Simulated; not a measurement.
Reaction (formal exchange of groups at the Sb–Si bond): `[SiH3][Sb]([SiH3])[Cl]` + `CC(F)=C=N` → `[F][Sb]([SiH3])[Cl]` + `CC([SiH3])=C=N`

Program: an electronic-structure code. Geometries: PBE0-D4/def2-TZVP. ΔE: electronic, gas phase. CBS: MP2 limit from def2 TZ/QZ plus the TZ coupled-cluster correction, frozen cores. DFT in def2-TZVPP. def2 core potentials past Kr. For Sb outer-core shells are correlated without core-valence functions, which leaves a few kJ/mol of doubt a bond. Each species was taken in one conformer, which may not be the lowest.

Problem. Is it downhill or uphill in electronic energy at CCSD(T)/CBS, and by how much? (Best estimate.)

Solution. The program gave: Downhill: ΔE = -128.6 kJ/mol.

Problem. What do these levels give: LDA (SPW92), PBE-D4, ωB97X-V, PBE0, BHLYP, RPA@PBE/def2-TZVPP, MP2/def2-SVP, CCSD/def2-SVP, CCSD(T)/def2-SVP, SCS-MP2/def2-TZVPP, CCSD(T)/def2-TZVPP, HF/CBS(def2)? (Estimate.)

Solution. Computed: LDA (SPW92) -107.4, PBE-D4 -117.4, ωB97X-V -126.2, PBE0 -115.6, BHLYP -129.9, RPA@PBE/def2-TZVPP -119.5, MP2/def2-SVP -115.3, CCSD/def2-SVP -98.6, CCSD(T)/def2-SVP -99.3, SCS-MP2/def2-TZVPP -131.8, CCSD(T)/def2-TZVPP -119.4, HF/CBS(def2) -137.0 kJ/mol.

Largest T1 diagnostic among the species: 0.014.

At CCSD(T), def2-SVP lies +29.2 kJ/mol from the extrapolated value and def2-TZVPP +9.1 kJ/mol. From PBE to PBE0 (25 % exact exchange), in def2-TZVPP and without D4, ΔE moves by +3.3 kJ/mol.

Wall-clock times of runs on species here (7 to 12 atoms): PBE-D4/def2-TZVPP single point (4 runs), 1.1 to 3.3 s each; CCSD(T)/def2-SVP single point (4 runs), 1.8 to 7 s each; PBE0-D4/def2-TZVP relaxation (4 runs), 13 to 38 s each; PBE0-D4/def2-TZVP vibrational analysis (4 runs), 71 s to 3.7 min each. They ran on 2 to 4 threads of various AMD EPYC and Arm Neoverse processors (where recorded). Some hosts were shared with other jobs. The program was a development build.
